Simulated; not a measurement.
Final energies of [HgCl]+ ([Cl][Hg+]) in kcal/mol relative to the state "singlet", each level at its own relaxed geometry (unnamed code in def2-TZVP with def2 ECPs; correlated levels with the program's default frozen cores; open shells unrestricted; singlets unrestricted at r2SCANh, unrestricted at CAM-B3LYP, restricted at MP2, restricted at CCSD(T)). A few starts can't show that the lowest structure is among them.

The multiplicity alone is fixed; the levels may sit in different spatial states of the open shells.

CCSD(T) started from a stationary point reached with r2SCANh/def2-TZVP with def2 ECPs; MP2 started from a stationary point reached with r2SCANh/def2-TZVP with def2 ECPs, and so inherits that basin.

The structure taken as zero, at frozen-core CCSD(T)/def2-TZVP with def2 ECPs:

```xyz
2

Hg    -0.6382    -0.6716    -0.6397
Cl     0.6382     0.6716     0.6397
```
Charge +1, spin multiplicity 1.

```json
[
 {"state": "singlet", "ends at CCSD(T) as": "bonds of the start (C∞v)", "r2SCANh": "0.0", "CAM-B3LYP": "0.0", "MP2": "0.0", "CCSD(T)": "0.0"},
 {"state": "triplet", "ends at CCSD(T) as": "bonds of the start (C∞v)", "r2SCANh": "26.7", "CAM-B3LYP": "25.5", "MP2": "29.5", "CCSD(T)": "___"}
]
```

Estimate the withheld CCSD(T) energies.


- triplet, CCSD(T): 28.9

Frozen orbitals beyond the core potentials: 5. Spin–orbit coupling is left out, which matters for heavy atoms.
